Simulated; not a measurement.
Tm+, 68 electrons, occupied as [Xe] 4f13 6s1.

Calculated with a radial shooting solver on a logarithmic mesh with Libxc functionals: scalar-relativistic Kohn-Sham, r2SCAN, spin-polarised, spherical densities, finite nucleus; open shells are filled with parallel spins first (spin-orbit coupling, left out, can overturn this in heavy ions); meta-GGA in the generalised Kohn-Sham scheme; Fermi nuclear charge, rms radius 5.2256 fm.

Energy parts (hartree):
| part | energy |
|---|---|
| total | -13567.1841 |
| kinetic | 14744.3585 |
| electron-nucleus | -33328.7653 |
| Hartree | 5302.7108 |
| exchange-correlation | -285.4881 |

Orbitals (lengths in bohr, moments of r in powers of bohr; <r^-3> diverges for s and p1/2):
1s up: occ. 1; eigenvalue (hartree) -2181.654; <r> 0.02001; <r^4> 8.090e-07
1s down: occ. 1; eigenvalue (hartree) -2181.654; <r> 0.02001; <r^4> 8.090e-07
2s up: occ. 1; eigenvalue (hartree) -369.1485; <r> 0.08486; <r^4> 0.0001250
2s down: occ. 1; eigenvalue (hartree) -369.1483; <r> 0.08486; <r^4> 0.0001250
2p up: occ. 3; eigenvalue (hartree) -325.8543; <r> 0.07542; <r^4> 0.00009557; <r^-3> 15130
2p down: occ. 3; eigenvalue (hartree) -325.8540; <r> 0.07542; <r^4> 0.00009557; <r^-3> 15130
3s up: occ. 1; eigenvalue (hartree) -83.48421; <r> 0.2207; <r^4> 0.004677
3s down: occ. 1; eigenvalue (hartree) -83.46300; <r> 0.2206; <r^4> 0.004674
3p up: occ. 3; eigenvalue (hartree) -70.30848; <r> 0.2201; <r^4> 0.004963; <r^-3> 3291
3p down: occ. 3; eigenvalue (hartree) -70.28723; <r> 0.2201; <r^4> 0.004959; <r^-3> 3292
3d up: occ. 5; eigenvalue (hartree) -54.02435; <r> 0.1999; <r^4> 0.003896; <r^-3> 432.9
3d down: occ. 5; eigenvalue (hartree) -54.00800; <r> 0.1999; <r^4> 0.003892; <r^-3> 433.1
4s up: occ. 1; eigenvalue (hartree) -16.83301; <r> 0.4981; <r^4> 0.1140
4s down: occ. 1; eigenvalue (hartree) -16.78886; <r> 0.4981; <r^4> 0.1140
4p up: occ. 3; eigenvalue (hartree) -12.48441; <r> 0.5285; <r^4> 0.1512; <r^-3> 738.5
4p down: occ. 3; eigenvalue (hartree) -12.44062; <r> 0.5285; <r^4> 0.1513; <r^-3> 738.2
4d up: occ. 5; eigenvalue (hartree) -6.68288; <r> 0.5719; <r^4> 0.2363; <r^-3> 82.00
4d down: occ. 5; eigenvalue (hartree) -6.63905; <r> 0.5721; <r^4> 0.2369; <r^-3> 81.94
4f up: occ. 7; eigenvalue (hartree) -0.37050; <r> 0.7993; <r^4> 2.933; <r^-3> 11.46
4f down: occ. 6; eigenvalue (hartree) -0.33070; <r> 0.8068; <r^4> 3.154; <r^-3> 11.37
5s up: occ. 1; eigenvalue (hartree) -2.27261; <r> 1.231; <r^4> 4.394
5s down: occ. 1; eigenvalue (hartree) -2.25273; <r> 1.236; <r^4> 4.445
5p up: occ. 3; eigenvalue (hartree) -1.27518; <r> 1.465; <r^4> 9.669; <r^-3> 90.13
5p down: occ. 3; eigenvalue (hartree) -1.26100; <r> 1.465; <r^4> 9.418; <r^-3> 89.23
6s up: occ. 1; eigenvalue (hartree) -0.35500; <r> 3.596; <r^4> 312.3
6s down: occ. 0; eigenvalue (hartree) -0.29241; <r> 3.773; <r^4> 425.1

The highest occupied level is 4f down at -8.999 eV. For comparison, the ionisation energy in NIST's Atomic Spectra Database is 12.07 eV (semi-empirical). In exact Kohn-Sham theory the highest level is minus the ionisation energy, but local and semilocal functionals leave it too shallow, through self-interaction and a potential that decays too fast; potentials with the right tail come closer. The electron density at the nucleus is 1.002e+06 e/bohr^3 (large components only). Spin moment in Bohr magnetons: 2. Summed over all electrons, <r^2> = 51.47 bohr^2, which gives a Langevin (diamagnetic) susceptibility term of -40.8 x 10^-6 cm^3/mol. The density falls to 0.001 e/bohr^3 at r = 4.38 bohr.

Cost: the run behind this took 0.39 s on one thread (processor not recorded).
